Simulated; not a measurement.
Program: an electronic-structure code.

The input (input.yaml):

```yaml
crystal:
  periodic: [false, false, false]
  atoms:
    - { symbol: C, position_ang: [0.374897, -0.832073, -1.717826] }
    - { symbol: C, position_ang: [1.49416, -0.034179, -0.978081] }
    - { symbol: C, position_ang: [0.915634, 1.196902, -0.18958] }
    - { symbol: B, position_ang: [-0.206702, 0.78142, 0.815876] }
    - { symbol: C, position_ang: [-1.650933, 0.95617, 1.330249] }
    - { symbol: C, position_ang: [-0.876893, -0.372071, 1.610315] }
    - { symbol: O, position_ang: [-1.321379, -1.542077, 0.816804] }
    - { symbol: H, position_ang: [-0.127304, -0.194205, -2.462021] }
    - { symbol: H, position_ang: [0.800657, -1.703143, -2.242477] }
    - { symbol: H, position_ang: [-0.382071, -1.186599, -0.989413] }
    - { symbol: H, position_ang: [2.009361, -0.706386, -0.269582] }
    - { symbol: H, position_ang: [2.248643, 0.316042, -1.707127] }
    - { symbol: H, position_ang: [1.739381, 1.668062, 0.387077] }
    - { symbol: H, position_ang: [0.563755, 1.96292, -0.904117] }
    - { symbol: H, position_ang: [-1.884396, 1.539955, 2.231246] }
    - { symbol: H, position_ang: [-2.48133, 0.950951, 0.607272] }
    - { symbol: H, position_ang: [-0.68789, -0.573792, 2.685339] }
    - { symbol: H, position_ang: [-0.565089, -2.216796, 1.027745] }
basis:
  gaussian: { orbitals: STO-3G }
hamiltonian:
  xc: b3lyp
md:
  timestep: 1.0
  n_steps: 25
  ensemble: nve
  temperature: 700.0
  initial_velocities: maxwell_boltzmann
  seed: 48180
  masses: [{ species: H, mass: 2.014 }]
  temperature_schedule: [{ n_steps: 10, end_temperature: 100.0 }]
scf:
  lower_state_search: "off"
```

Run as:

```bash
$ dft run input.yaml --threads 1 --pin off --max-ram 2048MiB --backend cpu --events-out ev --progress --plain --runs-dir out
```

Task: What happens when this is run?

Result: The program refused the input.

```
Error: invalid value for `md.temperature_schedule`: only applies to ensemble: nvt_langevin, nvt_nose_hoover or npt_langevin, whose set-point it moves — drop it or switch ensemble
```

Timing: the B3LYP/STO-3G dynamics run behind this (18 atoms in its input) lasted 0.01 s of wall time on one thread of Arm Neoverse V2. The host was shared, and the program was a development build.
